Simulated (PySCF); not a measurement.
**Spinor energies of Ra⁴⁴⁺ (radium, charge +44)**

Start: [Kr] 4d8; 4d3/2 filled at m_j = -3/2, -1/2, +1/2, +3/2; 4d5/2 filled at m_j = -1/2, +1/2, +3/2, +5/2. Calculated with PySCF 2.14 in an uncontracted even-tempered set (16 s from 5.8 bohr⁻², ratio 2.8; 14 p from 7.5 bohr⁻², ratio 2.8; 9 d from 7.5 bohr⁻², ratio 2.8; 3 f from 32 bohr⁻², ratio 3): generalised Hartree-Fock with the X2C-1e Hamiltonian and a Gaussian nucleus; one run each with spin-orbit coupling (SO) switched off, then screened by Boettger's factors.

```json
{"spinor shell": "1s1/2", "electrons": "2", "ε, spin-free (eV)": "-106556.7", "ε, screened SO (eV)": "-106496.4", "weight of nominal j (screened SO)": "1.000", "rms radius, screened SO (bohr)": "0.0163"}
{"spinor shell": "2s1/2", "electrons": "2", "ε, spin-free (eV)": "-21398.8", "ε, screened SO (eV)": "-21379.1", "weight of nominal j (screened SO)": "1.000", "rms radius, screened SO (bohr)": "0.0661"}
{"spinor shell": "2p1/2", "electrons": "2", "ε, spin-free (eV)": "-18386.3", "ε, screened SO (eV)": "-20637.5", "weight of nominal j (screened SO)": "1.000", "rms radius, screened SO (bohr)": "0.0556"}
{"spinor shell": "2p3/2", "electrons": "4", "ε, spin-free (eV)": "-18386.3", "ε, screened SO (eV)": "-17556.9", "weight of nominal j (screened SO)": "1.000", "rms radius, screened SO (bohr)": "0.0646"}
{"spinor shell": "3s1/2", "electrons": "2", "ε, spin-free (eV)": "-6867.2", "ε, screened SO (eV)": "-6860.4", "weight of nominal j (screened SO)": "1.000", "rms radius, screened SO (bohr)": "0.167"}
{"spinor shell": "3p1/2", "electrons": "2", "ε, spin-free (eV)": "-6003.5", "ε, screened SO (eV)": "-6528.0", "weight of nominal j (screened SO)": "1.000", "rms radius, screened SO (bohr)": "0.159"}
{"spinor shell": "3p3/2", "electrons": "4", "ε, spin-free (eV)": "-6003.5", "ε, screened SO (eV)": "-5804.0", "weight of nominal j (screened SO)": "1.000", "rms radius, screened SO (bohr)": "0.176"}
{"spinor shell": "3d3/2", "electrons": "4", "ε, spin-free (eV)": "-5194.3", "ε, screened SO (eV)": "-5283.1", "weight of nominal j (screened SO)": "1.000", "rms radius, screened SO (bohr)": "0.153"}
{"spinor shell": "3d5/2", "electrons": "6", "ε, spin-free (eV)": "-5194.3", "ε, screened SO (eV)": "-5130.1", "weight of nominal j (screened SO)": "1.000", "rms radius, screened SO (bohr)": "0.158"}
{"spinor shell": "4s1/2", "electrons": "2", "ε, spin-free (eV)": "-2995.4", "ε, screened SO (eV)": "-2993.0", "weight of nominal j (screened SO)": "1.000", "rms radius, screened SO (bohr)": "0.347"}
{"spinor shell": "4p1/2", "electrons": "2", "ε, spin-free (eV)": "-2676.8", "ε, screened SO (eV)": "-2846.6", "weight of nominal j (screened SO)": "1.000", "rms radius, screened SO (bohr)": "0.345"}
{"spinor shell": "4p3/2", "electrons": "4", "ε, spin-free (eV)": "-2676.8", "ε, screened SO (eV)": "-2610.5", "weight of nominal j (screened SO)": "1.000", "rms radius, screened SO (bohr)": "0.379"}
{"spinor shell": "4d3/2", "electrons": "4", "ε, spin-free (eV)": "-2362.3", "ε, screened SO (eV)": "-2388.5", "weight of nominal j (screened SO)": "0.997", "rms radius, screened SO (bohr)": "0.361"}
{"spinor shell": "4d5/2", "electrons": "4", "ε, spin-free (eV)": "-2362.3", "ε, screened SO (eV)": "-2342.4", "weight of nominal j (screened SO)": "0.998", "rms radius, screened SO (bohr)": "0.369"}
```

| quantity | spin-free | screened SO |
| --- | --- | --- |
| E (hartree) | -23697.61186 | -23760.73347 |
| M_J | 4 | 4 |
| ⟨J²⟩ | 20.001 | 20.001 |
| ⟨L²⟩ | 12.001 | 13.351 |
| ⟨S²⟩ | 2.000 | 1.896 |

Each row is a mean over spinors that exchange with the open shell spreads, by up to 25.227 eV (4p3/2).

Breit and QED terms are absent; they matter most for the inner s and p1/2 levels.

Densities and radii are taken from the X2C orbitals without a picture-change correction, which distorts them close to the nucleus.

Without spin-orbit coupling the j labels of p, d and f shells carry no meaning; the spin-free column gives the mean over the occupied spinors of each nl shell.

Of two timed runs behind this, the shorter took 5.8 s of wall time and the longer 14 s, on one thread of Intel Xeon Platinum 8375C. The hosts were shared, so the times are rough. Work shared with other runs, such as the integrals, isn't counted.
